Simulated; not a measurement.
Results of a calculation; reference values are marked as such.
Mean orbital radii <r> (bohr) of the astatine ion At+, [Hg] 6p4, at several levels of relativity; Dirac values are averaged over j with weights 2j + 1. Spin-unpolarised spherical Kohn-Sham, PBE, point nucleus unless stated (finite: rms radius 5.5391 fm), a radial shooting solver on a logarithmic mesh with Libxc functionals. A level marked "c x" has the speed of light scaled by that factor and shares open shells by 2j + 1; other Dirac levels either fill j = l - 1/2 first or share by 2j + 1.

shell  non-rel.  scalar-rel.  Dirac, 2j+1 shares  Dirac, c x 2  change of magnitude, last against first (%)
3s       0.1874       0.1659              0.1652        0.1822                                        -2.75
3p       0.1781       0.1685              0.1672        0.1755                                        -1.47
3d       0.1549       0.1528              0.1528        0.1544                                        -0.36
4s       0.4065       0.3632              0.3630        0.3964                                        -2.49
4p       0.4080       0.3884              0.3866        0.4029                                        -1.26
4d       0.4093       0.4064              0.4066        0.4085                                        -0.19
4f       0.4095       0.4177              0.4183        0.4114                                        +0.47
5s       0.8804       0.7885              0.7893        0.8594                                        -2.39
5p       0.9338       0.8949              0.8919        0.9238                                        -1.07
5d        1.105        1.121               1.123         1.108                                        +0.33
6s        2.157        1.921               1.924         2.105                                        -2.43
6p        2.536        2.476               2.468         2.519                                        -0.64

Timing: 4 timed runs behind this took 0.12 to 0.18 s of wall time each, on one thread (processor not recorded).
